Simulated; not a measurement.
Start from `F[SiH]1CN1` and change one element to get `Cl[SiH]1CN1`.

PBE0-D4/def2-TZVP geometries, multiplicity 1.

| property | `F[SiH]1CN1` |
| --- | --- |
| HOMO–LUMO gap (PBE0/def2-TZVPP) / eV | 7.57 |
| HOMO energy (PBE/def2-TZVPP) / eV | -5.77 |
| HOMO energy (PBE0/def2-TZVPP) / eV | -7.13 |
| size of the dipole moment (B3LYP/def2-TZVPP) / D | 0.58 |
| HOMO–LUMO gap (B3LYP/def2-TZVPP) / eV | 7.07 |
| HOMO energy (ωB97M-V/def2-TZVPP) / eV | -9.44 |

(1) Give the same properties after the change, and the shifts. (An estimate is asked.)

Results:

(1) The program gave:
| property | `Cl[SiH]1CN1` | shift |
| --- | --- | --- |
| HOMO–LUMO gap (PBE0/def2-TZVPP) / eV | 7.16 | -0.41 |
| HOMO energy (PBE/def2-TZVPP) / eV | -5.77 | 0.00 |
| HOMO energy (PBE0/def2-TZVPP) / eV | -7.07 | 0.06 |
| size of the dipole moment (B3LYP/def2-TZVPP) / D | 0.48 | -0.10 |
| HOMO–LUMO gap (B3LYP/def2-TZVPP) / eV | 6.69 | -0.38 |
| HOMO energy (ωB97M-V/def2-TZVPP) / eV | -9.34 | 0.10 |

With PBE0 the HOMO rises by 0.06 eV and the LUMO falls by 0.37 eV, so the gap narrows by about 0.43 eV. PBE moves the HOMO by 0.00 eV and ωB97M-V by 0.10 eV. Dipoles are sizes alone; their direction can turn.

B3LYP here is the variant with VWN-RPA as its local correlation; programs differ in this.

Positive LUMOs are unbound, so they and the gaps depend on the basis.

Wall times of runs on species here (8 atoms): PBE0-D4/def2-TZVPP single point (2 runs), 2.2 to 3.6 s each; B97M-V/def2-TZVPP single point (2 runs), 7.5 to 8 s each; PBE0-D4/def2-TZVP relaxation (2 runs), 24 to 37 s each; PBE0-D4/def2-TZVP vibrational analysis (2 runs), 79 s to 2.3 min each. They ran on 2 threads of Arm Neoverse V2 or Intel Xeon Platinum 8259CL. The hosts were shared with other jobs. The program was a development build.
